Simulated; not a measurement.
Reactions of C$_{3}$H$_{6}$Se, SMILES `C=C(C)[SeH]`.

Isolated molecules relaxed with PBE0-D4/def2-TZVP; ΔE leaves out vibrations. CCSD(T)/CBS adds triple-zeta CCSD(T) − MP2 to the extrapolated MP2 energy (def2 sets, frozen cores). This one scheme is used for every species. Functionals use def2-TZVPP. For Se outer-core shells are correlated without core-valence functions, which leaves a few kJ/mol of doubt a bond. Scalar relativity is left out up to krypton. One conformer a species, not always the lowest.

```
                                                   reaction  PBE0-D4 (kJ/mol)
                                `C=C(C)[SeH]` → `C1C[Se]C1`               -14
       `C=C(C)[SeH]` + `OC1CC1` → `OC1([SeH])CC1` + propene                -1
                 `C=C(C)[SeH]` + HCl → `C=C(Cl)[SeH]` + CH₄                26
           `C=C(C)[SeH]` + `C=C=C` → `C=C=C[SeH]` + propene                 8
                               `C=C(C)[SeH]` → `CC(C)=[Se]`               -15
               `C=C(C)[SeH]` + `C=N` → `N=C[SeH]` + propene               -15
  `C=C(C)[SeH]` + `B1[SiH2]S1` → `[SeH][SiH]1BS1` + propene              -104
                  `C=C(C)[SeH]` + H–F → `C=C(F)[SeH]` + CH₄                38
`C=C(C)[SeH]` + `C[SiH]1CO1` → `C[Si]1([SeH])CO1` + propene              -110
               `C=C(C)[SeH]` + `N=CS` → `C=C(C)SC=N` + H₂Se                -5
```

**Question.** Give the CCSD(T)/CBS values in the same order. (Estimate.)

**Answer.** The program gave: -6, -3, 30, 10, -18, -8, -102, 51, -110, -4 kJ/mol.

Largest T1 diagnostic: 0.017, for `B1[SiH2]S1`.

Wall-clock times of runs on species here (2 to 13 atoms): PBE0-D4/def2-TZVPP single point (22 runs), 0.15 to 16 s each; PBE0-D4/def2-TZVP relaxation (22 runs), 0.65 s to 2.5 min each; CCSD(T)/def2-TZVPP single point (22 runs), 0.25 s to 15 min each; PBE0-D4/def2-TZVP vibrational analysis (15 runs), 1.2 s to 2.5 min each. They ran on 2 to 4 threads of various AMD EPYC, Arm Neoverse and Intel Xeon processors (where recorded). Some hosts were shared, and the program was a development build.
